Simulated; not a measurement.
All-electron atom: Rn LXXX in [He] 2s2 2p3. All-electron calculation, Dirac Kohn-Sham, relativistic LDA (MacDonald-Vosko exchange, VWN5 correlation), spin-unpolarised, spherical densities, finite nucleus; open shells fill j = l - 1/2 first; Fermi nuclear charge, rms radius 5.6915 fm. Program: a radial shooting solver on a logarithmic mesh with Libxc functionals.

Unscreened Slater integrals over Kohn-Sham orbitals (cm^-1). Large and small components are both included.

integral,value
"F0(2p3/2,2p3/2)",3417600
"F2(2p3/2,2p3/2)",1630600
"F0(2p3/2,2p1/2)",3683100
"G2(2p3/2,2p1/2)",1558200
"F0(2p3/2,2s1/2)",3306700
"G1(2p3/2,2s1/2)",1862600
"F0(2p3/2,1s1/2)",4644100
"G1(2p3/2,1s1/2)",788430
"F0(2p1/2,2p1/2)",4048500
"F0(2p1/2,2s1/2)",3552600
"G1(2p1/2,2s1/2)",1773200
"F0(2p1/2,1s1/2)",5651700
"G1(2p1/2,1s1/2)",940970
"F0(2s1/2,2s1/2)",3260700
"F0(2s1/2,1s1/2)",4760700
"G0(2s1/2,1s1/2)",614940
"F0(1s1/2,1s1/2)",1.3909e+07

Run time: the calculation behind this needed 0.03 s of wall time on one thread (processor not recorded).
